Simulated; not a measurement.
A CCSD(T) single point on C$_{2}$H$_{6}$BFSe, SMILES `C[Se]B(C)F`.

```yaml
crystal:
  periodic: [false, false, false]
  atoms:
    - {symbol: C, position_ang: [-1.223031, -0.324966, -1.372924]}
    - {symbol: Se, position_ang: [-1.754277, 0.212088, 0.424896]}
    - {symbol: B, position_ang: [-0.025796, 0.353132, 1.295139]}
    - {symbol: C, position_ang: [1.371941, 0.096881, 0.654326]}
    - {symbol: F, position_ang: [-0.086381, 0.722944, 2.575242]}
    - {symbol: H, position_ang: [-2.140681, -0.412747, -1.951440]}
    - {symbol: H, position_ang: [-0.718496, -1.287963, -1.346539]}
    - {symbol: H, position_ang: [-0.584017, 0.432271, -1.820766]}
    - {symbol: H, position_ang: [1.347735, -0.316502, -0.352775]}
    - {symbol: H, position_ang: [1.925786, 1.042145, 0.620085]}
    - {symbol: H, position_ang: [1.952615, -0.574185, 1.295354]}
basis:
  gaussian: {orbitals: def2-SVP}
correlation: {method: ccsd_t}
```

```sh
$ dft run in.yaml --threads 4 --pin off --events-out ev --progress --plain
```

Log, shortened:

```
Functional definition: HF
1182 factors; integrals over basis functions are off by at most 1.6e-3 eV
mean field evaluation 1: about -70824.0851 eV, gradient 3.2e1 eV
mean field evaluation 2: about -70824.1533 eV, gradient 3.2e1 eV
mean field evaluation 4: about -70826.7321 eV, gradient 3.6e0 eV
mean field evaluation 8: about -70826.7743 eV, gradient 1.9e-1 eV
mean field -70826.77449449 eV, -2602.8359545603 hartree, gradient 1.4e-6 eV, S^2 0.000000; 0 other end points of the search recorded, 0 dependent functions left out
13 core orbitals not correlated: weight in the atoms' cores, before any rotation towards them, 1.000 or more for the frozen orbitals, at most 0.000 for the correlated occupied ones
reference -70826.77449449 eV, -2602.8359545603 hartree; 20, 20 occupied and 85, 85 virtual orbitals, 1182 factors
second order -21.52494548 eV of doubles, -0.00000000 eV of singles
cycle   1  -21.99989573 eV  change   -4.7e-1 eV  update   1.0e-1
cycle   2  -22.52364129 eV  change   -5.2e-1 eV  update   3.0e-2
cycle   3  -22.63862235 eV  change   -1.1e-1 eV  update   1.6e-2
cycle   4  -22.63254223 eV  change    6.1e-3 eV  update   4.3e-3
cycle   5  -22.63112917 eV  change    1.4e-3 eV  update   1.8e-3
cycle   6  -22.63131585 eV  change   -1.9e-4 eV  update   6.9e-4
cycle   7  -22.63085303 eV  change    4.6e-4 eV  update   2.2e-4
cycle   8  -22.63081989 eV  change    3.3e-5 eV  update   9.0e-5
cycle   9  -22.63084714 eV  change   -2.7e-5 eV  update   3.5e-5
perturbative correction -0.60463849 eV, -0.0222200548 hartree
Total energy: -70850.00998012 eV, -2603.6898429078 hartree
```

Run time 19 s (4 threads of a server CPU on a shared host); peak host memory 0.69 GiB.

The correlation energy is -23.235 eV, 2.6 % of it from (T); the T1 diagnostic reads 0.0110.
